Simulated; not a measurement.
Reactions of C$_{2}$H$_{7}$GeN (`[CH3][GeH2][CH]=N`).

Gas-phase electronic energies from the program, PBE0-D4/def2-TZVP geometries. CBS: MP2 limit from def2 TZ/QZ plus the TZ coupled-cluster correction, frozen cores. This one scheme is used for every species. DFT in def2-TZVPP. def2 core potentials past Kr. For Ge, I outer-core shells are correlated without core-valence functions, which leaves a few kJ/mol of doubt a bond. Scalar relativity is left out up to krypton. One conformer a species, not always the lowest.

| reaction | MP2/CBS(def2) (kJ/mol) | PBE-D4 (kJ/mol) | CCSD/CBS(def2) (kJ/mol) | CCSD(T)/CBS(def2) (kJ/mol) |
| --- | --- | --- | --- | --- |
| `[CH3][GeH2][CH]=N` → `C=C[NH][GeH3]` | -7 | -6 | -4 | -3 |
| `[CH3][GeH2][CH]=N` → `C[C](=N)[GeH3]` | 8 | 3 | 8 | 8 |
| `[CH3][GeH2][CH]=N` → `C1[CH2][GeH2][NH]1` | -17 | -3 | -6 | -5 |
| `[CH3][GeH2][CH]=N` → `C/N=[CH]\[GeH3]` | 55 | 43 | 53 | 52 |
| `[CH3][GeH2][CH]=N` → `[GeH2]` + `CC=N` | 178 | 154 | 154 | 161 |
| `[CH3][GeH2][CH]=N` + H–F → `N=CF` + `[CH3][GeH3]` | 27 | 2 | 19 | 21 |
| `[CH3][GeH2][CH]=N` + `FC(F)I` → `[CH3][GeH2][CH](F)F` + `N=CI` | -4 | -6 | -3 | -3 |
| `[CH3][GeH2][CH]=N` + `C[SiH2]O` → `C[SiH2][O][GeH2][CH3]` + `C=N` | -63 | -52 | -65 | -63 |
| `[CH3][GeH2][CH]=N` + `CCCl` → `CC(Cl)C=N` + `[CH3][GeH3]` | -6 | -4 | -4 | -4 |
| `[CH3][GeH2][CH]=N` → `C=[N][GeH2][CH3]` | -25 | -16 | -22 | -21 |

Largest T1 diagnostic: 0.013, for `N=CF`.

Wall times of runs on species here (2 to 15 atoms): PBE-D4/def2-TZVPP single point (19 runs), 0.2 to 8 s each on 2 to 4 threads, plus one NVIDIA H100 GPU for one of the runs; PBE0-D4/def2-TZVP vibrational analysis (12 runs), 1.2 s to 2.2 min each on 2 to 4 threads. They ran on various AMD EPYC, Arm Neoverse and Intel Xeon processors (where recorded). Some hosts and some GPUs were shared with other jobs. The program was a development build.
